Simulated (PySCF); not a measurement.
C2H8GeSe. Atoms are numbered in the order given.

```xyz
12

Se     0.5139     0.4616     0.8233
C      1.8087    -0.6310    -0.1800
C      2.0405    -0.1829    -1.6074
H      1.4767    -1.6784    -0.1252
H      2.7292    -0.5519     0.4179
H      2.3642     0.8675    -1.6484
H      1.1279    -0.2737    -2.2165
H      2.8192    -0.8024    -2.0822
Ge    -1.4230    -0.2263    -0.3124
H     -1.4233    -1.7644    -0.4155
H     -2.6122     0.2627     0.5291
H     -1.5139     0.3706    -1.7305
```

Geometry optimised at PBE0-D3(BJ)/def2-SVP. The structure was generated by enumeration, and PubChem lists no compound with its InChIKey, so it may never have been made. The values are those of a single conformer.

All values below come from PBE/def2-TZVP (PySCF).

Atomic charges (e):

```tsv
atom	Mulliken	meta-Löwdin
Se1	-0.15	-0.10
C2	-0.25	-0.27
C3	-0.33	-0.34
H4	0.13	(withheld)
H5	0.13	(withheld)
H6	0.12	0.12
H7	0.12	0.12
H8	0.12	0.12
Ge9	0.08	(withheld)
H10	0.00	(withheld)
H11	0.02	(withheld)
H12	0.01	(withheld)
```

**Question.** Complete the blanks. (Estimate from the structure and the level; the computed values follow.)

**Answer.** 
- H4, meta-Löwdin: 0.12
- H5, meta-Löwdin: 0.13
- Ge9, meta-Löwdin: 0.23
- H10, meta-Löwdin: -0.05
- H11, meta-Löwdin: -0.03
- H12, meta-Löwdin: -0.05
